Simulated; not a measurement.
`F[SiH2][InH2]` + `O[SiH3]` → `F[SiH2]O[SiH3]` + `[InH3]` at 400 K and 1 bar (cleavage of the Si–In bond).

Computed with an electronic-structure code on PBE0-D4/def2-TZVP structures; ΔE is electronic, products minus reactants. CCSD(T)/CBS adds triple-zeta CCSD(T) − MP2 to the extrapolated MP2 energy (def2 sets, frozen cores). def2 core potentials past Kr. For In outer-core shells are correlated without core-valence functions, which leaves a few kJ/mol of doubt a bond. One conformer a species, not always the lowest.

| species | CCSD(T)/CBS energy (Eh) | H − E (kJ/mol) | S (J/(mol·K)) |
| --- | --- | --- | --- |
| `F[SiH2][InH2]` | -581.11562 | 110.2 | 364.0 |
| `O[SiH3]` | -366.69042 | 120.0 | 276.4 |
| `F[SiH2]O[SiH3]` | -756.28164 | 162.5 | 380.9 |
| `[InH3]` | -191.56739 | 59.8 | 243.4 |

H − E and S are ideal-gas, rigid-rotor, harmonic terms from PBE0-D4/def2-TZVP, for one conformer and one mirror image of each species. 1 Eh = 2625.50 kJ/mol, R = 8.31446 J/(mol·K).

Q: By hand: ΔE, ΔH, ΔS and ΔG.

A: ΔE = (-756.28164) + (-191.56739) − (-581.11562) − (-366.69042) = -0.04299 Eh = -112.9 kJ/mol. Δ(H − E) = 162.5 + 59.8 − 110.2 − 120.0 = -7.9, so ΔH = -120.8 kJ/mol. ΔS = 380.9 + 243.4 − 364.0 − 276.4 = -16.1 J/(mol·K). ΔG = -120.8 − 400 × (-16.1)/1000 = -114.4 kJ/mol.

Q: By hand: the equilibrium constant, and the temperature at which ΔG would vanish if ΔH and ΔS stayed fixed.

A: log₁₀ K = −ΔG/(RT ln 10) = 14.9. ΔG = 0 at ΔH/ΔS = 7503 K, far beyond where these terms or the molecules hold.

ΔH outweighs TΔS. A doubt of 5 kJ/mol in ΔE shifts log₁₀ K by 0.7 here. Other conformers and mirror images would add mixing entropy, several J/(mol·K) or more a flexible species. Modes under 60 cm⁻¹, often nearly free rotors, make the harmonic entropy too high. These are equilibria of isolated gas molecules and say nothing of rates. Largest T1 diagnostic: 0.014 (customary marks: 0.02 for closed shells, 0.045 for open ones).

Wall-clock times of runs on species here (4 to 9 atoms): PBE0-D4/def2-TZVP relaxation (4 runs), 6 to 56 s each; PBE0-D4/def2-TZVP vibrational analysis (4 runs), 22 s to 2.1 min each. They ran on 2 threads of Arm Neoverse V2 (where recorded). Some hosts were shared, and the program was a development build.
